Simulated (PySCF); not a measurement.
Isomers of C6H8FO2 (doublet state), one GFN2-xTB conformer each. Single-point energies are computed at B3LYP/pcH-1 (PySCF, gas phase, no added dispersion term), electronic only. GFN2-xTB treats the open shell by occupation alone, and not every SCF solution was tested for stability.

Problem. Rank them by B3LYP/pcH-1 energy, lowest first (kcal/mol).
A. `[CH3:1][CH:2][C:3](=[C:4]=[O:5])[CH2:6][O:7][CH2:8][F:9]` (doublet state) with C1–C2–C3–C4 0°, C2–C3–C6–O7 -163°, C3–C6–O7–C8 -176°, C6–O7–C8–F9 -66°
B. `[CH3:1][CH2:2][C:3](=[C:4]=[O:5])[CH2:6][O:7][CH:8][F:9]` (doublet state) with C1–C2–C3–C4 109°, C2–C3–C6–O7 -68°, C3–C6–O7–C8 77°, C6–O7–C8–F9 52°
C. `[H]/[C:1]=[C:2](/[CH2:3][F:4])[CH2:5][O:6][C:7]([CH3:8])=[O:9]` (doublet state) with C1–C2–C3–F4 127°, C1–C2–C5–O6 89°, C2–C5–O6–C7 -84°, C5–O6–C7–C8 180°
D. `[CH2:1][C:2](=[O:3])[O:4][CH2:5][C:6](=[CH2:7])[CH2:8][F:9]` (doublet state) with H–C1–C2–O3 0° and 180°, C1–C2–O4–C5 179°, C2–O4–C5–C6 -82°, O4–C5–C6–C7 -74°, C5–C6–C8–F9 180°
E. `[CH2:1]=[C:2]([CH:3][O:4][C:5]([CH3:6])=[O:7])[CH2:8][F:9]` (doublet state) with C1–C2–C3–O4 180°, C2–C3–O4–C5 180°, C3–O4–C5–C6 -179°, C1–C2–C8–F9 -1°

Solution. E (0.0), D (15.8), A (25.0), C (29.7), B (35.8).

Neighbours under 5.0 kcal/mol apart (C[CH]C(=C=O)COCF and [H]/[C]=C(/CF)COC(C)=O) can change places with a better method, another conformer or zero-point energy. GFN2-xTB itself gives, in the same order: 0.0, 21.0, 19.8, 32.5, 28.8. Both levels put the same isomer lowest; measured from each level's own lowest isomer, the values differ by up to 7.0 kcal/mol (CCC(=C=O)CO[CH]F: 28.8 against 35.8).

Timing: 5 timed runs behind this (inputs of 17 atoms) took 90 s to 3.7 min of wall time each (median 2.6 min), on one thread of various Arm Neoverse and Intel Xeon processors. The hosts were shared with other jobs, which can slow a run.
